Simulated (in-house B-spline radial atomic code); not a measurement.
Orbital energies and mean radii along the 71-electron series, configuration [Xe] 4f14 5d3. The effective charge is n√(-2ε), a non-relativistic measure. Computed with a B-spline radial code for spherical atoms: Dirac-Hartree-Fock, average of the configuration, finite nuclei.

| ion | Z | energy of 5d3/2 (Eh) | mean radius of 5d3/2 (bohr) | energy of 5s1/2 (Eh) | mean radius of 5s1/2 (bohr) | energy of 5p3/2 (Eh) | mean radius of 5p3/2 (bohr) | effective charge of 5d3/2 |
| --- | --- | --- | --- | --- | --- | --- | --- | --- |
| Fr16+ | 87 | -12.849 | 0.8912 | -19.798 | 0.72898 | -16.018 | 0.81768 | 25.346 |
| Ra17+ | 88 | -14.063 | 0.86384 | -21.361 | 0.71089 | -17.358 | 0.79683 | 26.517 |
| Ac18+ | 89 | -15.321 | 0.83833 | -22.979 | 0.69362 | -18.742 | 0.77709 | 27.678 |
| Th19+ | 90 | -16.625 | 0.81445 | -24.652 | 0.67712 | -20.172 | 0.75838 | 28.831 |
| Pa20+ | 91 | -17.973 | 0.79205 | -26.382 | 0.66132 | -21.645 | 0.74059 | 29.978 |
| U21+ | 92 | -19.366 | 0.77096 | -28.166 | 0.64619 | -23.164 | 0.72367 | 31.117 |
| Np22+ | 93 | -20.803 | 0.75107 | -30.009 | 0.63166 | -24.727 | 0.70755 | 32.251 |
| Pu23+ | 94 | -22.284 | 0.73227 | -31.908 | 0.61772 | -26.334 | 0.69216 | 33.379 |
| Am24+ | 95 | -23.809 | 0.71445 | -33.866 | 0.60431 | -27.986 | 0.67746 | 34.503 |
| Cm25+ | 96 | -25.379 | 0.69755 | -35.882 | 0.59138 | -29.682 | 0.66339 | 35.622 |
| Bk26+ | 97 | -26.992 | 0.68148 | -37.958 | 0.57894 | -31.422 | 0.64991 | 36.737 |
| Cf27+ | 98 | -28.65 | 0.66617 | -40.093 | 0.56694 | -33.207 | 0.63699 | 37.848 |
| Es28+ | 99 | -30.352 | 0.65157 | -42.289 | 0.55535 | -35.036 | 0.62458 | 38.956 |
| Fm29+ | 100 | -32.098 | 0.63763 | -44.547 | 0.54415 | -36.909 | 0.61266 | 40.061 |
| Md30+ | 101 | -33.888 | 0.6243 | -46.867 | 0.53332 | -38.827 | 0.60119 | 41.163 |
| No31+ | 102 | -35.722 | 0.61153 | -49.251 | 0.52284 | -40.789 | 0.59015 | 42.262 |

Question: How does the screening of 5d3/2 change?

Answer: Z less the effective charge goes from 61.65 at Z = 87 to 59.74 at Z = 102; as the effective charge is taken from the energy by the non-relativistic formula, relativistic binding enters this too.

Run times: 16 timed runs behind this needed 1 to 2 s of wall time each (median 1.2 s), on one thread (processor not recorded).
